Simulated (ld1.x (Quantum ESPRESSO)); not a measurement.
**Cutoff test, gold, TM**

gold (Au), norm-conserving Troullier–Martins (Kleinman–Bylander form), made with ld1.x (Quantum ESPRESSO) 7.5 (PBE, scalar-relativistic). Core [Kr] 4d10 4f14, reference 5s2 5p6 5d10 6s0.5 6p0.5. Waves: 5s (bound): rc 1.50 bohr; 5p (bound): rc 1.20 bohr; 5d (bound): rc 2.20 bohr; 5f channel at 0.35 Ry: rc 2.25 bohr. Local part: all-electron potential smoothed inside 1.80 bohr (lloc = -2). Core correction: Bessel-smoothed model core inside 1.20 bohr.

Occupied shells without a wave of their own: 6p, 6s. They enter only through the test configuration that unscreens the potential, and ld1.x also counts them in the model core charge.

The pseudo-atom Hamiltonian at the reference potential is diagonalised in spherical Bessel functions j_l(qr) that vanish at 20 bohr, with q² up to the cutoff. All-electron valence levels (Ry): 5s -8.0513, 6s -0.4871, 5p -4.4814, 6p -0.1007, 5d -0.5897.

How do the lowest levels (Ry) of each channel move with the cutoff, and are there ghosts?

```csv
cutoff (Ry),s #1,s #2,p #1,p #2,p #3,d #1,f #1,f #2,Σ f·Δε (mRy)
8,-7.6665,-0.4217,-2.8824,-0.0515,0.0459,0.0098,0.0879,0.2136,16420.5
18,-7.8732,-0.4982,-4.2560,-0.0902,0.0295,-0.3980,0.0879,0.2135,3631.3
30,-7.9926,-0.4998,-4.3180,-0.0932,0.0286,-0.5711,0.0879,0.2135,1286.2
50,-8.0427,-0.5017,-4.4300,-0.0954,0.0280,-0.5896,0.0879,0.2135,327.2
70,-8.0481,-0.5018,-4.4736,-0.0962,0.0278,-0.5897,0.0879,0.2135,54.2
110,-8.0511,-0.5018,-4.4781,-0.0963,0.0278,-0.5897,0.0879,0.2135,20.6
160,-8.0513,-0.5019,-4.4813,-0.0963,0.0278,-0.5897,0.0879,0.2135,1.2
260,-8.0513,-0.5019,-4.4814,-0.0964,0.0278,-0.5897,0.0879,0.2135,0.1
400,-8.0513,-0.5019,-4.4814,-0.0964,0.0278,-0.5897,0.0879,0.2135,0.0
```

Result: no extra level below or beside the all-electron valence levels (s, p, d, f tested); 10 mRy is reached at 140 Ry and 1 mRy at 200 Ry.

ld1.x takes every shell without a wave as core, so the model core holds the 6p, 6s electrons as well and exchange and correlation see them twice. This cancels in the reference configuration, but the file is broken for other ones, and its errors say nothing about a proper core correction. Its largest configuration-test error is -322 meV.

Cost: the run behind this took 2.8 s (wall time) on one thread (processor not recorded).
